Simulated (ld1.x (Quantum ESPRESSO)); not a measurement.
cerium (Ce): ultrasoft pseudisation with LDA (PZ), scalar-relativistic reference atom.

| Property | Result |
| --- | --- |
| Element | Ce |
| Generator | ld1.x (Quantum ESPRESSO) 7.5 |
| Type | ultrasoft |
| Functional | LDA (PZ) |
| Relativity | scalar-relativistic |
| Frozen core | [Kr] 4d10 |
| Valence charge | 12 |
| Reference configuration | 4f1 5s2 5p6 5d1 6s2 6p0 |
| Partial waves | 5s (bound): rcut 2.00, rcutus 2.20 bohr; 6s (bound): rcut 2.00, rcutus 2.20 bohr; 5p (bound): rcut 2.50, rcutus 3.05 bohr; 6p (bound, empty): rcut 2.50, rcutus 3.05 bohr; 5d (bound): rcut 3.25, rcutus 4.15 bohr; 5d channel at 0.75 Ry: rcut 3.25, rcutus 4.15 bohr; 4f (bound): rcut 1.45, rcutus 1.80 bohr; 4f channel at 0.55 Ry: rcut 1.45, rcutus 1.80 bohr |
| Local potential | all-electron potential smoothed inside 2.35 bohr (lloc = -1) |
| Core correction | a·sin(br)/r model core inside 1.50 bohr |
| Augmentation charge | built from norm-conserving waves at rcut, not smoothed further |

All-electron outer shells of the reference configuration (LDA (PZ), scalar-relativistic, ld1.x):

```
shell  level (eV)  outermost node (bohr)  outermost maximum (bohr)
   4p     -210.63                   0.33                      0.62
   4d     -110.44                   0.31                      0.66
   5s      -40.72                   0.75                      1.37
   5p      -23.30                   0.81                      1.53
   4f       -5.61                      –                      0.71
   6s       -3.89                   1.81                      3.68
   5d       -3.18                   0.92                      2.18
   6p       -1.41                   2.15                      4.90
```

**Question.** Does the generator finish with these settings?

**Answer.** Yes, a potential is produced.

**Question.** Is the overlap operator S = 1 + Σ q|β⟩⟨β| positive definite (Bessel basis up to 400 Ry)?

**Answer.** No: its lowest eigenvalue is -0.209, in the p channel, so the generalised eigenproblem breaks down once the basis is large enough.

Its largest configuration-test error is +2184 meV (4f1 5s2 5p6 5d1 6s0 6p0), which is poor. Test run stopped at test 3 of 9 (negative norm?).

A Bessel basis up to 400 Ry misses an occupied level by 0.29 Ry, so cutoffs and ghosts were not judged. Its overlap operator is not positive definite in a basis up to 400 Ry (lowest eigenvalue p -0.21), so the file is unfit for use: the generalised eigenproblem breaks down once the basis is large enough, and its test numbers describe a broken file. The potential misses its own reference levels by up to 2.0 eV, so it is not fit for use.

Timing: the run behind this took 2.1 s of wall time on one thread (processor not recorded).
